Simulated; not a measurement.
U LXXIV, configuration [Ar] 3d1.

Method: scalar-relativistic Kohn-Sham, PBEsol, spin-polarised, spherical densities, finite nucleus; open shells are filled with parallel spins first (spin-orbit coupling, left out, can overturn this in heavy ions); Fermi nuclear charge, rms radius 5.8571 fm; computed with a radial shooting solver on a logarithmic mesh with Libxc functionals.

Energy parts (eV):
part                       energy
total                  -587934.35
kinetic                 716400.73
electron-nucleus      -1354924.53
Hartree                  57051.35
exchange-correlation     -6461.90

Orbitals (lengths in bohr, moments of r in powers of bohr):
orbital,occ.,eigenvalue (eV),<r^4>
1s up,1,-122055.3,1.961e-07
1s down,1,-122055.1,1.960e-07
2s up,1,-27691.01,0.00002593
2s down,1,-27683.64,0.00002591
2p up,3,-24059.03,0.00002322
2p down,3,-24052.71,0.00002319
3s up,1,-10791.44,0.0007472
3s down,1,-10782.19,0.0007484
3p up,3,-9751.393,0.0008287
3p down,3,-9742.351,0.0008303
3d up,1,-9003.900,0.0005695
3d down,0,-8992.296,0.0005712

The highest occupied level is 3d up at -9003.9 eV. For comparison, the ionisation energy in NIST's Atomic Spectra Database is 9210 eV (theoretical). In exact Kohn-Sham theory the highest level is minus the ionisation energy; the functional's error, spin-orbit coupling or QED terms that a run lacks, the filling of open shells and the uncertainty of a tabulated value can all part the two. The density falls to 0.001 e/bohr^3 at r = 0.47 bohr. The electron density at the nucleus is 6.724e+06 e/bohr^3 (large components only). Summed over all electrons, <r^2> = 0.2323 bohr^2, which gives a Langevin (diamagnetic) susceptibility term of -0.184 x 10^-6 cm^3/mol.

The calculation behind this took 0.13 s of wall time on one thread (processor not recorded).
